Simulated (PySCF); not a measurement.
C₄H₇N₂P.
Bonds: C1–C2, C2–C3, C3–N4 (aromatic), N4–N5 (aromatic), N5–C6 (aromatic), C6–P7 (aromatic), C3–P7 (aromatic). Hydrogens: H8, H9, H10 on C1; H11, H12 on C2; H13 on N4; H14 on C6.

Computed by this run: PySCF 2.14.0, PBE0-D3(BJ)/def2-SVP geometry optimisation, gas phase; density fitting, grid level 1; the optimiser is geomeTRIC in internal coordinates, started from a GFN2-xTB structure.

Step 0: E = -16510.5863 eV
```
atom  x, y, z in Å  |  force x, y, z in eV/Å
C1     -1.9785    0.7088    0.0764    0.132  -0.537   0.013
C2     -1.2322   -0.6276    0.0941    0.119   0.673   0.043
C3      0.2387   -0.4130    0.2131   -0.202  -0.222  -0.047
N4      0.9704   -0.1419   -0.8867    0.012  -0.073   0.576
N5      2.2606    0.0846   -0.7183    0.415   0.191  -0.889
C6      2.5624   -0.0019    0.5486   -0.470  -0.077   0.178
P7      1.2296   -0.3832    1.6343   -0.151  -0.091   0.291
H8     -1.6692    1.3132   -0.7741    0.084   0.290  -0.306
H9     -3.0509    0.5416    0.0118   -0.474   0.004  -0.048
H10    -1.7670    1.2646    0.9871    0.063   0.261   0.316
H11    -1.5746   -1.2199    0.9441   -0.086  -0.256   0.141
H12    -1.4519   -1.1834   -0.8224   -0.089  -0.272  -0.194
H13     0.5965   -0.1080   -1.8260    0.010   0.007  -0.167
H14     3.5829    0.1589    0.8469    0.636   0.103   0.094
```

Step 1: E = -16510.6263 eV
```
atom  x, y, z in Å  |  force x, y, z in eV/Å
C1     -2.0079    0.7074    0.0666   -0.006   0.090   0.006
C2     -1.2315   -0.6055    0.1023   -0.036  -0.131  -0.015
C3      0.2459   -0.4156    0.2267    0.061   0.041   0.004
N4      0.9828   -0.1329   -0.8662   -0.061   0.005  -0.183
N5      2.2827    0.0883   -0.7305   -0.011  -0.001   0.051
C6      2.5880   -0.0188    0.5449    0.131   0.021   0.007
P7      1.2570   -0.4137    1.6415   -0.027  -0.013   0.082
H8     -1.7069    1.3301   -0.7913   -0.014  -0.014   0.024
H9     -3.0912    0.5264   -0.0096    0.027  -0.009  -0.003
H10    -1.8189    1.2914    0.9804   -0.014  -0.006  -0.022
H11    -1.5753   -1.2175    0.9512    0.012   0.022  -0.045
H12    -1.4477   -1.1963   -0.8079    0.007   0.018   0.054
H13     0.6066   -0.0879   -1.8096    0.000  -0.003   0.056
H14     3.6332    0.1372    0.8304   -0.069  -0.020  -0.016
```

Question: Estimate the geometry and energy of step 2. (The exact step hangs on the optimiser's Hessian estimate; all steps are aligned on step 1, rigid shifts and turns removed.)

Answer: E = -16510.6264 eV, largest force 0.174 eV/Å
```
atom  x, y, z in Å  |  force x, y, z in eV/Å
C1     -2.0079    0.7077    0.0651   -0.001   0.009   0.002
C2     -1.2284   -0.6057    0.1034   -0.015  -0.017   0.033
C3      0.2489   -0.4110    0.2301   -0.076   0.019  -0.036
N4      0.9782   -0.1282   -0.8687    0.098  -0.009   0.144
N5      2.2790    0.0892   -0.7283    0.074   0.003  -0.051
C6      2.5899   -0.0219    0.5459   -0.031   0.021  -0.076
P7      1.2592   -0.4096    1.6470   -0.043  -0.029  -0.020
H8     -1.7078    1.3301   -0.7922    0.001  -0.003  -0.001
H9     -3.0893    0.5212   -0.0146   -0.002  -0.002  -0.003
H10    -1.8252    1.2938    0.9778   -0.001  -0.006   0.000
H11    -1.5722   -1.2176    0.9504   -0.007   0.004   0.000
H12    -1.4413   -1.1978   -0.8047    0.000   0.001   0.005
H13     0.5983   -0.0824   -1.8093    0.007   0.003   0.010
H14     3.6354    0.1249    0.8272   -0.002   0.007  -0.008
```

The energy changes by -0.0001 eV. The first-order estimate −F·Δx gives -0.0024 eV and the mean of the old and new forces, exact on a quadratic surface, -0.0001 eV. The step makes an angle of 74° with the force vector and moves no atom by more than 0.013 Å.

What follows is the cost of the whole optimisation. Hardware: one thread, Arm Neoverse V1 (aarch64), no GPU, shared host with 32 logical CPUs at a one-minute load of 11. Cost: 28 s wall, 0.60 GiB resident at most.
